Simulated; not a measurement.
CH3AlOS (`[AlH2][O]C=S`), relaxed with RKS PBE-D4/def2-SVP from a rough embedded geometry. The force threshold is 0.03 eV/Å; the program also tests the step.

Total charge 0; spin multiplicity 1.

Start:

```xyz
7

Al    1.129   -0.739    0.429
O     0.334    0.688   -0.315
C    -1.052    0.736   -0.460
S    -1.710    2.165   -1.146
H     0.240   -2.009    0.986
H     2.746   -0.835    0.641
H    -1.687   -0.007   -0.135
```

```tsv
step	energy (eV)	largest force (eV/Å)	largest move (Å)
1	-20545.2430	5.507	0.000
2	-20545.5127	2.406	0.158
3	-20545.6170	1.852	0.152
4	-20545.7560	0.667	0.122
5	-20545.7685	0.218	0.105
6	-20545.7749	0.077	0.048
7	-20545.7756	0.102	0.016
8	-20545.7759	0.005	0.005
```

End:

```xyz
7

Al    1.120   -0.824    0.485
O     0.259    0.532   -0.230
C    -1.026    0.807   -0.469
S    -1.572    2.178   -1.164
H     0.257   -2.059    0.998
H     2.692   -0.634    0.527
H    -1.730    0.001   -0.146
```

It took 4.4 s on 2 threads of an AMD EPYC 9R45 on a shared host, with 0.16 GiB of host memory at the peak.
